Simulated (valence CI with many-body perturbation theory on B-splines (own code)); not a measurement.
## Es XXXIV: electric-dipole lines

Computed by relativistic CI+MBPT: six valence electrons over a frozen Dirac-Fock core [Kr] 4d10 4f14, a basis of 9 s, 9 p, 8 d, 6 f, 3 g, 1 h functions for each j, with the one-electron correlation potential Σ1 (screened to all orders), the two-electron term Σ2, the three-electron term Σ3, Breit, model QED; selected single and double excitations, second order for the rest, scaled by the run's own slope (own B-spline code, finite nucleus).

The last digits are not significant, and no measured levels were compared; by estimate large intervals hold to a few tenths of a per cent, small ones and those within an open d or f shell to about a per cent. Among the levels kept, up to 310 cm⁻¹ of a level comes from second order outside the variational space, and about a tenth of that is noise between levels of different J, which matters for small intervals. The list stops below the first excitations out of the core.

Lines 1 to 26 of 26 in falling wavelength, among levels below 227.08 eV, chosen from the strongest by gf and those to the six lowest levels. Wavelengths and rates use the calculated energies. Electric multipoles are in the length gauge, E1 and E2 with the static RPA response of the core. Weak lines are less certain than strong ones. Lines between different terms over intervals too small for the method are left out, as are lines whose strength nearly cancels. The highest levels of a list are the least certain.

Levels are named by their leading jj configuration (3d3/2^4 stands for four electrons in 3d with j = 3/2), which in mixed levels can hold well under half, so a name can repeat and another be missing.

```csv
λ vac (nm),Upper,Lower,A (s⁻¹),S (a.u.)
116.2,(5s^2 5p1/2^2 5p3/2 5d3/2) J=2,(5s^2 5p1/2 5p3/2^3) J=2,4.43e+04,1.71e-04
95.13,(5s^2 5p1/2^2 5p3/2 5d3/2) J=1,(5s^2 5p1/2 5p3/2^3) J=2,6.27e+05,7.99e-04
92.59,(5s^2 5p1/2^2 5p3/2 5d3/2) J=3,(5s^2 5p1/2 5p3/2^3) J=2,3.41e+04,9.35e-05
90.58,(5s^2 5p1/2^2 5p3/2 5d3/2) J=2,(5s^2 5p1/2 5p3/2^3) J=1,4.37e+04,8.01e-05
79.73,(5s^2 5p1/2^2 5p3/2 5d3/2) J=0,(5s^2 5p1/2 5p3/2^3) J=1,3.18e+05,7.96e-05
77.24,(5s^2 5p1/2^2 5p3/2 5d3/2) J=1,(5s^2 5p1/2 5p3/2^3) J=1,5.37e+04,3.66e-05
36.44,(5s^2 5p1/2^2 5p3/2 5d5/2) J=2,(5s^2 5p1/2 5p3/2^3) J=2,1.02e+07,1.22e-03
33.47,(5s^2 5p1/2^2 5p3/2 5d5/2) J=2,(5s^2 5p1/2 5p3/2^3) J=1,9.30e+06,8.61e-04
29.94,(5s^2 5p1/2^2 5p3/2 5d5/2) J=3,(5s^2 5p1/2 5p3/2^3) J=2,9.56e+04,8.86e-06
28.25,(5s^2 5p1/2^2 5p3/2 5d5/2) J=1,(5s^2 5p1/2 5p3/2^3) J=2,1.51e+07,5.03e-04
26.44,(5s^2 5p1/2^2 5p3/2 5d5/2) J=1,(5s^2 5p1/2 5p3/2^3) J=1,3.77e+05,1.03e-05
15.21,(5s 5p1/2^2 5p3/2^3) J=2,(5s^2 5p1/2 5p3/2^3) J=2,1.06e+10,9.23e-02
14.67,(5s 5p1/2^2 5p3/2^3) J=2,(5s^2 5p1/2 5p3/2^3) J=1,1.32e+10,1.03e-01
13.78,(5s 5p1/2^2 5p3/2^3) J=1,(5s^2 5p1/2 5p3/2^3) J=2,3.35e+10,1.30e-01
13.33,(5s 5p1/2^2 5p3/2^3) J=1,(5s^2 5p1/2 5p3/2^3) J=1,6.94e+09,2.44e-02
10.25,(5s^2 5p1/2^2 5p3/2 5d3/2) J=1,(5s^2 5p1/2^2 5p3/2^2) J=0,9.76e+09,1.55e-02
9.930,(5s^2 5p1/2^2 5p3/2 5d3/2) J=2,(5s^2 5p1/2^2 5p3/2^2) J=2,1.69e+10,4.07e-02
9.746,(5s^2 5p1/2^2 5p3/2 5d3/2) J=1,(5s^2 5p1/2^2 5p3/2^2) J=2,3.18e+10,4.36e-02
9.718,(5s^2 5p1/2^2 5p3/2 5d3/2) J=3,(5s^2 5p1/2^2 5p3/2^2) J=2,1.41e+09,4.47e-03
8.365,(5s^2 5p1/2^2 5p3/2 5d5/2) J=2,(5s^2 5p1/2^2 5p3/2^2) J=2,1.95e+11,2.82e-01
8.166,(5s^2 5p1/2^2 5p3/2 5d5/2) J=1,(5s^2 5p1/2^2 5p3/2^2) J=0,3.56e+11,2.87e-01
7.969,(5s^2 5p1/2^2 5p3/2 5d5/2) J=3,(5s^2 5p1/2^2 5p3/2^2) J=2,6.89e+11,1.20e+00
7.844,(5s^2 5p1/2^2 5p3/2 5d5/2) J=1,(5s^2 5p1/2^2 5p3/2^2) J=2,5.57e+10,3.98e-02
6.336,(5s 5p1/2^2 5p3/2^3) J=2,(5s^2 5p1/2^2 5p3/2^2) J=2,5.64e+11,3.54e-01
6.265,(5s 5p1/2^2 5p3/2^3) J=1,(5s^2 5p1/2^2 5p3/2^2) J=0,3.65e+11,1.33e-01
6.073,(5s 5p1/2^2 5p3/2^3) J=1,(5s^2 5p1/2^2 5p3/2^2) J=2,6.94e+11,2.30e-01
```

Run time: the calculation behind this took 6.9 min of wall time on one thread of Intel Xeon at 2.3 GHz. The host was shared, so the time is rough.
